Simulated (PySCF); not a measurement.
C4H7BFN, SMILES CCC1=NCB1F.

Geometry: r2SCAN-D4/def2-SVP. The structure was generated by enumeration, and PubChem lists no compound with its InChIKey, so it may never have been made. Other conformers were not sampled.

Level of theory: r2SCAN-D4/def2-SVP in PySCF.

No scaling factor is applied to the harmonic values.

Estimate the vibrational spectrum. (An estimate is asked for; the answer gives what the named calculation found.)


```json
[
 {"mode": "1", "ν (cm⁻¹)": "41", "IR (km/mol)": "0.2", "moving atoms (share of kinetic energy)": "C 44 %, H 32 %, F 18 %"},
 {"mode": "2", "ν (cm⁻¹)": "143", "IR (km/mol)": "7.4", "moving atoms (share of kinetic energy)": "C 39 %, N 23 %, F 15 %, H 14 %, B 9 %"},
 {"mode": "3", "ν (cm⁻¹)": "167", "IR (km/mol)": "11.1", "moving atoms (share of kinetic energy)": "C 35 %, N 28 %, H 23 %"},
 {"mode": "4", "ν (cm⁻¹)": "183", "IR (km/mol)": "0.4", "moving atoms (share of kinetic energy)": "H 56 %, F 23 %, C 16 %"},
 {"mode": "5", "ν (cm⁻¹)": "264", "IR (km/mol)": "0.9", "moving atoms (share of kinetic energy)": "H 59 %, C 21 %, F 17 %"},
 {"mode": "6", "ν (cm⁻¹)": "393", "IR (km/mol)": "0.4", "moving atoms (share of kinetic energy)": "H 36 %, C 27 %, B 18 %, F 10 %, N 10 %"},
 {"mode": "7", "ν (cm⁻¹)": "435", "IR (km/mol)": "11.0", "moving atoms (share of kinetic energy)": "C 45 %, H 27 %, N 13 %, F 8 %"},
 {"mode": "8", "ν (cm⁻¹)": "591", "IR (km/mol)": "1.3", "moving atoms (share of kinetic energy)": "C 64 %, H 18 %"},
 {"mode": "9", "ν (cm⁻¹)": "628", "IR (km/mol)": "12.2", "moving atoms (share of kinetic energy)": "B 39 %, C 27 %, F 14 %, H 11 %, N 9 %"},
 {"mode": "10", "ν (cm⁻¹)": "686", "IR (km/mol)": "8.1", "moving atoms (share of kinetic energy)": "C 50 %, H 25 %, F 14 %"},
 {"mode": "11", "ν (cm⁻¹)": "795", "IR (km/mol)": "3.7", "moving atoms (share of kinetic energy)": "H 75 %, C 17 %"},
 {"mode": "12", "ν (cm⁻¹)": "843", "IR (km/mol)": "27.0", "moving atoms (share of kinetic energy)": "N 44 %, H 23 %, C 19 %, B 12 %"},
 {"mode": "13", "ν (cm⁻¹)": "859", "IR (km/mol)": "43.9", "moving atoms (share of kinetic energy)": "H 49 %, B 22 %, C 21 %"},
 {"mode": "14", "ν (cm⁻¹)": "964", "IR (km/mol)": "17.5", "moving atoms (share of kinetic energy)": "H 47 %, C 46 %"},
 {"mode": "15", "ν (cm⁻¹)": "1021", "IR (km/mol)": "19.2", "moving atoms (share of kinetic energy)": "H 33 %, B 31 %, C 31 %"},
 {"mode": "16", "ν (cm⁻¹)": "1061", "IR (km/mol)": "5.4", "moving atoms (share of kinetic energy)": "H 65 %, C 28 %"},
 {"mode": "17", "ν (cm⁻¹)": "1066", "IR (km/mol)": "2.5", "moving atoms (share of kinetic energy)": "C 58 %, H 37 %"},
 {"mode": "18", "ν (cm⁻¹)": "1121", "IR (km/mol)": "9.2", "moving atoms (share of kinetic energy)": "H 76 %, C 15 %"},
 {"mode": "19", "ν (cm⁻¹)": "1169", "IR (km/mol)": "15.8", "moving atoms (share of kinetic energy)": "H 60 %, C 31 %"},
 {"mode": "20", "ν (cm⁻¹)": "1237", "IR (km/mol)": "21.0", "moving atoms (share of kinetic energy)": "H 54 %, C 33 %"},
 {"mode": "21", "ν (cm⁻¹)": "1285", "IR (km/mol)": "43.3", "moving atoms (share of kinetic energy)": "H 58 %, C 25 %, B 12 %"},
 {"mode": "22", "ν (cm⁻¹)": "1328", "IR (km/mol)": "32.6", "moving atoms (share of kinetic energy)": "H 47 %, C 40 %"},
 {"mode": "23", "ν (cm⁻¹)": "1384", "IR (km/mol)": "3.4", "moving atoms (share of kinetic energy)": "H 79 %, C 20 %"},
 {"mode": "24", "ν (cm⁻¹)": "1423", "IR (km/mol)": "59.7", "moving atoms (share of kinetic energy)": "H 65 %, B 16 %, C 14 %"},
 {"mode": "25", "ν (cm⁻¹)": "1441", "IR (km/mol)": "6.1", "moving atoms (share of kinetic energy)": "H 89 %, C 9 %"},
 {"mode": "26", "ν (cm⁻¹)": "1460", "IR (km/mol)": "169.4", "moving atoms (share of kinetic energy)": "H 36 %, B 33 %, C 20 %"},
 {"mode": "27", "ν (cm⁻¹)": "1469", "IR (km/mol)": "18.5", "moving atoms (share of kinetic energy)": "H 96 %"},
 {"mode": "28", "ν (cm⁻¹)": "1479", "IR (km/mol)": "4.8", "moving atoms (share of kinetic energy)": "H 90 %"},
 {"mode": "29", "ν (cm⁻¹)": "1623", "IR (km/mol)": "49.4", "moving atoms (share of kinetic energy)": "C 63 %, N 29 %"},
 {"mode": "30", "ν (cm⁻¹)": "3027", "IR (km/mol)": "13.3", "moving atoms (share of kinetic energy)": "H 95 %"},
 {"mode": "31", "ν (cm⁻¹)": "3039", "IR (km/mol)": "25.5", "moving atoms (share of kinetic energy)": "H 97 %"},
 {"mode": "32", "ν (cm⁻¹)": "3075", "IR (km/mol)": "23.6", "moving atoms (share of kinetic energy)": "H 95 %"},
 {"mode": "33", "ν (cm⁻¹)": "3093", "IR (km/mol)": "5.9", "moving atoms (share of kinetic energy)": "H 91 %, C 9 %"},
 {"mode": "34", "ν (cm⁻¹)": "3136", "IR (km/mol)": "19.4", "moving atoms (share of kinetic energy)": "H 90 %, C 10 %"},
 {"mode": "35", "ν (cm⁻¹)": "3143", "IR (km/mol)": "16.3", "moving atoms (share of kinetic energy)": "H 90 %, C 10 %"},
 {"mode": "36", "ν (cm⁻¹)": "3148", "IR (km/mol)": "6.8", "moving atoms (share of kinetic energy)": "H 90 %, C 10 %"}
]
```
